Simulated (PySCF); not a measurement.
**MHg for M along the halogens**

r²SCAN with double-zeta basis sets in PySCF, for the lowest determinant that a PBE0 search found; no spin–orbit coupling. De refers to high-spin ground-configuration atoms. A positive dipole means M(−)Hg(+).

```csv
M,basis,state (unpaired electrons),Re (Å),ωe (cm⁻¹),De (eV),μ (D)
F,def2-SVP,doublet (σ ↑),2.056,433,1.46,2.56
I,def2-SVP,doublet (σ ↑),2.821,114,0.63,2.32
At,def2-SVP,doublet (σ ↑),2.939,90.1,0.52,1.95
```

The shortest bond is that of HgF (2.056 Å), the longest that of HgAt (2.939 Å).

Down a group the atoms grow and get heavier, so bonds lengthen and wavenumbers fall; this series shows no clear exception.

Spin–orbit coupling is left out, which matters for elements this heavy, above all for dissociation energies. States were picked by a PBE0 search and need not be the measured ground states.
